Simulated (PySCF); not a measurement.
## Tm(II) with different ligands

Computed with PySCF 2.14.0, PBE0, def2-SVP on the ligands, density fitting, scalar-relativistic core potentials, no spin-orbit coupling, vacuum. The metal has lcecp-0-SVP with ECP59. Each complex is relaxed within the symmetry of a template of the same shape. Distances are means of the shortest metal–ligand contacts, charges and spins Mulliken's; removal energies are rigid, with the ligand's formal charge and no counterpoise, so too large; for an anion taken off a cation in vacuum most of it is the attraction of opposite charges, and multiply charged cations can part far more cheaply with an electron moved from ligand to metal. lcecp potentials hold a fixed number of 4f electrons in the core, out of states, spins and gaps. Ligands: NC cyanide bound by N.

```csv
complex,point group,M–first ligand (Å),charge on M (e),removal of one first-named ligand (eV),"strongest infrared band, degenerate modes summed (cm⁻¹)",unstable modes (below −25 cm⁻¹)
[Tm(SH)3]−,C3h,2.786,0.34,3.91,233,0
[Tm(CH3)3]−,C3,2.635,0.60,3.72,–,3 (soft)
[Tm(NH2)3]−,D3h,2.383,0.42,4.37,–,3
[Tm(NC)3]−,D3h,2.393,0.84,3.87,2184,0
```

Problem. A further member has point group D3h, M–first ligand (Å) 2.553, charge on M (e) 0.74, removal of one first-named ligand (eV) 3.74, strongest infrared band, degenerate modes summed (cm⁻¹) 268, unstable modes (below −25 cm⁻¹) 0. Which complex is it?

Solution. [Tm(CN)3]−. The answer isn't unique; the calculation gave this one.

Members with unstable modes aren't minima as they stand: saddle points kept by symmetry or, where the modes are soft, flat surfaces and noise. Moved off a saddle point of the template and relaxed again: [Tm(SH)3]−, [Tm(CH3)3]−. One start shape was tried for each, so a minimum needn't be the lowest isomer.

Timing: 20 timed runs behind this (inputs of 7 to 13 atoms) took 1.2 s to 4.2 min of wall time each (median 24 s), on 2 threads of various Arm Neoverse and Intel Xeon processors. The hosts were shared, so the times are rough.
